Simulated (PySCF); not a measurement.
Finite-field polarisability of Mn²⁺ (manganese, charge +2)

[Ar] 3d5, high-spin 6S determinant. Calculation: PySCF 2.14, in x2c-TZVPPall with one added diffuse shell each of s, p, d, f type (7s6p5d3f1g, 80 functions); the spin-free X2C one-electron Hamiltonian (Gaussian nucleus). Frozen: [Ar]. Energy changes in a uniform field (μhartree):

| axis | F (au) | HF | MP2 | CCSD | CCSD(T) |
| --- | --- | --- | --- | --- | --- |
| x | 0.0078 | -98.949 | -104.934 | -105.385 | -105.914 |
| x | 0.0156 | -396.022 | -420.023 | -421.839 | -423.964 |

Task: Derive α along x at CCSD(T) from the two fields.

Result: With ΔE = −αF²/2 − γF⁴/24, α = −(16 ΔE(F) − ΔE(2F))/(6F²) = 3.481 bohr³.

Task: And the mean polarisability at each level?

Result: HF 3.252, MP2 3.449, CCSD 3.464, CCSD(T) 3.481 bohr³.
